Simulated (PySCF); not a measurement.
Trends in electronic spectra. Method: TDDFT B3LYP/def2-SVPD, vertical, gas phase, core orbitals frozen in the response (PySCF). Geometries: PBE0-D3(BJ)/def2-SVP; one conformer of each isolated species. Triplets are in the Tamm–Dancoff approximation. Relativistic effects are left out although some hold elements past zinc. Ions are computed without counter-ions or solvent.

**Question.** Rank by computed HOMO–LUMO gap, highest first.
A. `CNC1CCCCC1`
B. `C=C[C@@H]1CO[C+]([C@H](C)F)O1`
C. `CC#[N+][AlH3-]`
D. `CC#[C][GeH2][Br]`
E. `CCOc1cn[se]n1`
F. `[H][Zn][H]`

**Answer.** F (6.80 eV), A (6.61 eV), D (6.49 eV), C (5.78 eV), B (5.51 eV), E (4.92 eV).

```csv
SMILES,gap (eV),T1 (eV),LUMO (eV),f (S1),first f ≥ 0.01 (nm),α (au),S1 mainly
[H][Zn][H],6.80,5.34,-0.97,0.000,155,28.8,H→L/L+1 (100%)
CNC1CCCCC1,6.61,5.52,0.47,0.005,196,92.6,H→L (82%)
CC#[C][GeH2][Br],6.49,–,-1.19,0.001,222,91.1,H-1→L (91%)
CC#[N+][AlH3-],5.78,4.69,-1.18,0.000,235,68.0,H-1/H→L/L+1 (≥87%)
C=C[C@@H]1CO[C+]([C@H](C)F)O1,5.51,4.20,-6.71,0.017,262,87.3,H→L (99%)
CCOc1cn[se]n1,4.92,–,-1.71,0.001,276,90.4,H→L+1 (98%)
```

H and L stand for HOMO and LUMO; a dash means that no computed state gives the value. A slash joins orbitals within 0.01 eV of each other, whose weights are summed (≥ marks a lower bound).

- `[H][Zn][H]`: for S1 the Löwdin share of zinc is 40% in HOMO and 79% in LUMO+1.
- `CNC1CCCCC1`: Löwdin shares by element: HOMO nitrogen 59%, carbon 19% or more, hydrogen 5% or more (atoms not listed hold the other 17%); LUMO carbon 25% or more, hydrogen 7% or more (atoms not listed hold the other 68%).
- `CC#[C][GeH2][Br]`: Löwdin shares by element: HOMO (one of a set within 0.03 eV) carbon 66%, bromine 29%; LUMO bromine 31%, germanium 28%, carbon 24% or more (atoms not listed hold the other 17%).
- `CC#[N+][AlH3-]`: Löwdin shares by element: HOMO (one of a set within 0.03 eV) hydrogen 56% or more, aluminium 38%; LUMO (one of a set within 0.03 eV) carbon 47%, nitrogen 36%, hydrogen 7% or more.
- `C=C[C@@H]1CO[C+]([C@H](C)F)O1`: Löwdin shares by element: HOMO carbon 83% or more (atoms not listed hold the other 17%); LUMO carbon 48% or more, oxygen 39%.
- `CCOc1cn[se]n1`: Löwdin shares by element: HOMO selenium 46%, carbon 19% or more, oxygen 15% (atoms not listed hold the other 19%); LUMO nitrogen 47%, carbon 18% or more, selenium 17% (atoms not listed hold the other 18%).

Cost: 6 timed runs behind this (TDDFT B3LYP/def2-SVPD; inputs of 3 to 23 atoms) took 1.2 s to 4.8 min of wall time each (median 63 s), on one thread of Intel Xeon 6975P-C (where recorded). Some hosts were shared, so the times are rough.
